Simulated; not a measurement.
**CH2BCl2F: structure from calculated spectroscopic constants**

These gas-phase data were calculated for one isomer of CH2BCl2F at PBE0-D3(BJ)/def2-SVP (harmonic, unscaled wavenumbers; equilibrium rotational constants with average atomic masses):

- rotational constants: 3.378, 2.336, 1.458 GHz
- all wavenumbers above 1500 cm⁻¹: 3171, 2684

Candidates:

(1) `FBC(Cl)Cl`, a singlet
(2) `FCB(Cl)Cl`, a singlet
(3) `FB(Cl)CCl`, a singlet

Task: Which structure fits?

Result: Candidate (1). The band at 2684 cm⁻¹ lies where the B–H stretch is expected; (2), (3) have no mode between 2350 and 2900 cm⁻¹.

The same quantities for all candidates:

```tsv
	rotational constants (GHz)	wavenumbers above 1500 cm⁻¹	E above the lowest, PBE0-D3(BJ)/def2-SVP (kcal/mol)
(1)	3.378, 2.336, 1.458	3171, 2684	41.5
(2)	3.633, 2.199, 1.382	3078, 3031	17.5
(3)	4.915, 1.751, 1.462	3205, 3121	0.0
```

Each candidate is one conformer. Programs: an electronic-structure code.

Time and hardware: 6 timed runs behind this (inputs of 7 atoms) needed 46 s to 4.3 min of wall time each (median 3.2 min), on one thread of AMD EPYC (Zen 3). The hosts were shared, so the times are rough. The program was a development build.
